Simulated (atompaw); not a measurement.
# Plane-wave convergence, PAW (atompaw) potential for indium (In)

| Quantity | Value |
| --- | --- |
| Element | In (Z = 49) |
| Generator | atompaw 4.2.0.5 |
| Type | PAW |
| Functional | LDA (PW92) |
| Relativity | scalar-relativistic |
| Frozen core | [Kr] 4d10 |
| Valence charge | 3 |
| Reference configuration | 5s2 5p1 |
| Partial waves | 5s (bound): rc 3.00 bohr; 5s channel at -0.25 Ry: rc 3.00 bohr; 5p (bound): rc 3.00 bohr; 5p channel at 0.15 Ry: rc 3.00 bohr; 5d channel at 0.4 Ry: rc 3.00 bohr; 5d channel at 2.95 Ry: rc 3.00 bohr |
| Local potential | bessel scheme, radius 2.80 bohr |
| Core correction | smooth core density matched at 2.70 bohr |
| Augmentation charge | sinc compensation charge, radius 2.75 bohr; PAW radius 3.00 bohr; waves and projectors: custom polynom2 7 10 vanderbiltortho |

The pseudo-atom Hamiltonian at the reference potential is diagonalised in spherical Bessel functions j_l(qr) that vanish at 20 bohr, with q² up to the cutoff. All-electron valence levels (Ry): 5s -0.6234, 5p -0.1983.

Question: How do the lowest levels (Ry) of each channel move with the cutoff, and are there ghosts?

Answer:

| cutoff (Ry) | s #1 | s #2 | p #1 | d #1 | f #1 | f #2 | Σ f·Δε (mRy) |
| --- | --- | --- | --- | --- | --- | --- | --- |
| 8 | -0.6216 | -0.0247 | -0.1970 | 0.0460 | 0.1022 | 0.2230 | 4.9 |
| 10 | -0.6221 | -0.0247 | -0.1975 | 0.0460 | 0.1022 | 0.2230 | 3.4 |
| 12 | -0.6229 | -0.0248 | -0.1975 | 0.0460 | 0.1022 | 0.2230 | 1.9 |
| 15 | -0.6232 | -0.0249 | -0.1980 | 0.0460 | 0.1022 | 0.2230 | 0.8 |
| 18 | -0.6232 | -0.0249 | -0.1981 | 0.0460 | 0.1022 | 0.2230 | 0.6 |
| 21 | -0.6233 | -0.0249 | -0.1982 | 0.0460 | 0.1022 | 0.2230 | 0.4 |
| 400 | -0.6234 | -0.0249 | -0.1983 | 0.0460 | 0.1022 | 0.2230 | 0.0 |

Result: no extra level below or beside the all-electron valence levels (s, p, d, f tested); 10 mRy is reached at 6 Ry and 1 mRy at 15 Ry.

Timing: the atompaw run behind this took 3.6 s (wall time) on one thread (processor not recorded).
